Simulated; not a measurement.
The mean radii <r> (bohr) of the occupied orbitals of an atom or ion are listed with their occupations. Method: Dirac Kohn-Sham, PBE, spin-unpolarised, spherical densities, point nucleus; computed with a radial shooting solver on a logarithmic mesh with Libxc functionals.

| orbital | occ. | <r> |
|---|---|---|
| 1s1/2 | 2 | 0.01119 |
| 2s1/2 | 2 | 0.04609 |
| 2p1/2 | 2 | 0.03659 |
| 2p3/2 | 4 | 0.04864 |
| 3s1/2 | 2 | 0.1211 |
| 3p1/2 | 2 | 0.1129 |
| 3p3/2 | 4 | 0.1344 |
| 3d3/2 | 4 | 0.1151 |
| 3d5/2 | 6 | 0.1211 |
| 4s1/2 | 2 | 0.2607 |
| 4p1/2 | 2 | 0.2574 |
| 4p3/2 | 4 | 0.2977 |
| 4d3/2 | 4 | 0.2904 |
| 4d5/2 | 6 | 0.3016 |
| 4f5/2 | 6 | 0.2826 |
| 4f7/2 | 8 | 0.2880 |
| 5s1/2 | 2 | 0.5250 |
| 5p1/2 | 2 | 0.5390 |
| 5p3/2 | 4 | 0.6225 |
| 5d3/2 | 4 | 0.6733 |
| 5d5/2 | 6 | 0.7009 |
| 6s1/2 | 2 | 1.132 |
| 6p1/2 | 2 | 1.239 |
| 6p3/2 | 3 | 1.477 |
| 5f5/2 | 6 | 0.9134 |
| 5f7/2 | 8 | 0.9389 |
| 7s1/2 | 1 | 2.601 |
| 6f5/2 | 1 | 4.046 |

Name the element and its charge. Open shells, if any, fill j = l - 1/2 first.

Answer. Z = 104, rutherfordium, charge +3: Rf3+ in [Hg] 5f14 6p5 7s1 6f1. The 1s radius gives Z: for a bare nucleus <r> = (2 gamma + 1)/(2Z) with gamma = sqrt(1 - (Z/c)^2), 0.01107 bohr for Z = 104, and screening makes it slightly larger (0.01119 here). The occupations add up to 101, and the charge is Z minus that.

Timing: the run behind this took 0.32 s (wall time) on one thread (processor not recorded).
